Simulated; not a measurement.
The numbers below are computed, except where a source is named.
Ionisation of Bk2+, [Rn] 5f9, to Bk3+, [Rn] 5f8, under several functionals. Scalar-relativistic Kohn-Sham, spin-polarised, spherical densities, finite nucleus; open shells are filled with parallel spins first (spin-orbit coupling, left out, can overturn this in heavy ions); a radial shooting solver on a logarithmic mesh with Libxc functionals.

\begin{tabular}{lrrrrrr}
functional & E(Bk2+) (hartree) & Exc (hartree) & IE (eV) & -e(HOMO) (eV) & <r> HOMO (bohr) & IE error (eV) \\ \hline
exchange-only B88 & -32043.6072 & -515.6213 & 21.252 & 14.598 & 1.261 & -0.348 \\
Wu-Cohen GGA & -32045.7075 & -517.8112 & 22.782 & 16.021 & 1.247 & +1.182 \\
SOGGA & -32039.2625 & -511.4327 & 22.675 & 15.917 & 1.247 & +1.075 \\
XLYP & -32050.3494 & -522.3862 & 22.618 & 15.895 & 1.255 & +1.018 \\
r2SCAN & -32051.3943 & -519.9738 & 21.800 & 15.134 & 1.254 & +0.200 \\
\end{tabular}

NIST Atomic Spectra Database: 21.6 eV (semi-empirical). Closest: r2SCAN. The Delta-SCF values span 1.53 eV, the total energies 12.13 hartree. The highest occupied level is 5f. Open shells are spherical and high-spin; term and fine-structure splittings are not resolved. Spin-orbit splitting is averaged out at the scalar-relativistic level.

Cost: 10 timed runs behind this took 0.31 to 0.36 s of wall time each (median 0.33 s), on one thread (processor not recorded).
